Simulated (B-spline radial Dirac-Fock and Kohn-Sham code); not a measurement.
# Pu⁷⁺: K-LL lines in intermediate coupling

System: Pu⁷⁺ in the configuration 1s2 2s2 2p6 3s2 3p6 3d10 4s2 4p6 4d10 4f14 5s2 5p6 5d10 5f3 6s2 6p4.

These are calculated numbers from a radial B-spline solver; the model is multi-electron Dirac-Fock with separately optimised hole states, Breit and Lamb-shift corrections added in first order. The two-hole levels come from diagonalising the Coulomb interaction among the jj configurations; intensities are independent-particle Coulomb rates. Kinetic energies are from the vacuum level. No correlation. Open outer shells are spectators and are not coupled to the holes. The rates lack the Breit term, which in heavy atoms raises K-L1L1 and K-L1L2. Labels follow the leading weight; the literature often keeps the label of the LS limit.

```
kinetic energy (eV)  J  leading jj holes (weight)  leading LS term (weight)  intensity (%)
            75105.4  0                L1L1 (1.00)                ¹S0 (1.00)           16.3
            75952.9  1                L1L2 (1.00)                ³P1 (0.65)           23.4
            76008.6  0                L1L2 (1.00)                ³P0 (1.00)            4.3
            76697.1  0                L2L2 (1.00)                ³P0 (0.66)            2.3
            80149.0  1                L1L3 (1.00)                ¹P1 (0.65)           10.5
            80261.7  2                L1L3 (1.00)                ³P2 (1.00)            3.2
            80988.3  2                L2L3 (1.00)                ¹D2 (0.67)           30.4
            81021.1  1                L2L3 (1.00)                ³P1 (1.00)            0.2
            85182.6  0                L3L3 (1.00)                ¹S0 (0.66)            0.9
            85250.1  2                L3L3 (1.00)                ³P2 (0.67)            8.5
```

The strongest line, by its leading LS label ¹D2, lies at 80988.3 eV. The mean weight of the leading component is 1.00 in jj and 0.80 in LS coupling, so jj labels describe these levels better.
